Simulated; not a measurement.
Results of a calculation; reference values are marked as such.
Md3+, configuration [Hg] 5f12 6p5 6f1 (not the ground configuration).

Code: a radial shooting solver on a logarithmic mesh with Libxc functionals. Model: Dirac Kohn-Sham, LDA (Slater exchange, Perdew-Zunger correlation), spin-unpolarised, spherical densities, finite nucleus; open shells fill j = l - 1/2 first; Fermi nuclear charge, rms radius 5.89 fm (estimated from 0.836 A^(1/3) + 0.57 fm).

Energy parts (Ry):
total: -71581.2210
kinetic: 92758.1020
electron-nucleus: -189321.1537
Hartree: 26088.1913
exchange-correlation: -1106.3606

Orbitals (lengths in bohr, moments of r in powers of bohr; <r^-3> diverges for s and p1/2):
| orbital | occ. | eigenvalue (Ry) | <r> | <r^-3> |
|---|---|---|---|---|
| 1s1/2 | 2 | -10708.70 | 0.01182 | - |
| 2s1/2 | 2 | -2077.118 | 0.04868 | - |
| 2p1/2 | 2 | -2013.568 | 0.03878 | - |
| 2p3/2 | 4 | -1561.415 | 0.05032 | 49850 |
| 3s1/2 | 2 | -541.3514 | 0.1274 | - |
| 3p1/2 | 2 | -511.3885 | 0.1189 | - |
| 3p3/2 | 4 | -404.7026 | 0.1395 | 12890 |
| 3d3/2 | 4 | -357.3015 | 0.1196 | 2317 |
| 3d5/2 | 6 | -336.9470 | 0.1255 | 1678 |
| 4s1/2 | 2 | -146.9467 | 0.2747 | - |
| 4p1/2 | 2 | -132.8868 | 0.2713 | - |
| 4p3/2 | 4 | -103.7771 | 0.3106 | 3579 |
| 4d3/2 | 4 | -81.51552 | 0.3038 | 616.8 |
| 4d5/2 | 6 | -76.37622 | 0.3150 | 432.8 |
| 4f5/2 | 6 | -47.00838 | 0.2971 | 112.9 |
| 4f7/2 | 8 | -45.57176 | 0.3024 | 104.2 |
| 5s1/2 | 2 | -36.02649 | 0.5564 | - |
| 5p1/2 | 2 | -30.14894 | 0.5719 | - |
| 5p3/2 | 4 | -22.49223 | 0.6542 | 934.6 |
| 5d3/2 | 4 | -13.87525 | 0.7129 | 138.7 |
| 5d5/2 | 6 | -12.74553 | 0.7408 | 95.22 |
| 6s1/2 | 2 | -7.25579 | 1.212 | - |
| 6p1/2 | 2 | -5.44809 | 1.331 | - |
| 6p3/2 | 3 | -4.17387 | 1.569 | 147.2 |
| 5f5/2 | 6 | -3.25482 | 1.007 | 14.04 |
| 5f7/2 | 6 | -3.08483 | 1.036 | 12.57 |
| 6d3/2 | 0 | -2.17610 | 2.108 | 12.90 |
| 7s1/2 | 0 | -2.11339 | 2.785 | - |
| 6d5/2 | 0 | -2.07297 | 2.201 | 8.674 |
| 7p1/2 | 0 | -1.67457 | 3.197 | - |
| 7p3/2 | 0 | -1.45489 | 3.642 | 27.10 |
| 6f5/2 | 1 | -0.86202 | 4.346 | 0.4985 |
| 6f7/2 | 0 | -0.85589 | 4.391 | 0.4826 |
| 7f5/2 | 0 | -0.48874 | 7.791 | 0.2858 |
| 7f7/2 | 0 | -0.48520 | 7.855 | 0.2740 |

The highest occupied level is 6f5/2 at -11.728 eV. The configuration is held as typed, so some empty levels lie below it. The electron density at the nucleus is 1.322e+07 e/bohr^3.

Run on one thread of a shared host, so times are rough (Arm Neoverse V2): 0.22 s of CPU time, 0.22 s wall, 16 iterations on 2297 mesh points.
